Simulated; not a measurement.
Results at the PBE0-D4/def2-TZVP geometry: LUMO energy (PBE0/def2-TZVPP) -0.77 eV; HOMO energy (ωB97M-V/def2-TZVPP) -8.87 eV; LUMO energy (B3LYP/def2-TZVPP) -1.02 eV.

Each molecule was computed in one conformer, which needn't be the lowest.

Question: Which molecule gave them?
A. `[OH][Ga]([Br])[Br]`
B. `CC[N](C)[GaH][Cl]`
C. `[CH3][GaH][SH]`
D. `[CH3][Ga]([Cl])[C]#N`

Answer: B. The others give `[CH3][GaH][SH]`: -1.06, -9.71, -1.32; `[OH][Ga]([Br])[Br]`: -1.76, -10.93, -2.09; `[CH3][Ga]([Cl])[C]#N`: -2.19, -11.31, -2.46.

B3LYP here is the variant with VWN-RPA as its local correlation; programs differ in this.

Wall-clock times of runs on species here: PBE0-D4/def2-TZVP vibrational analysis (3 runs), 1.7 to 2 min each. They ran on 2 to 4 threads (processor not recorded). Development build of the program.
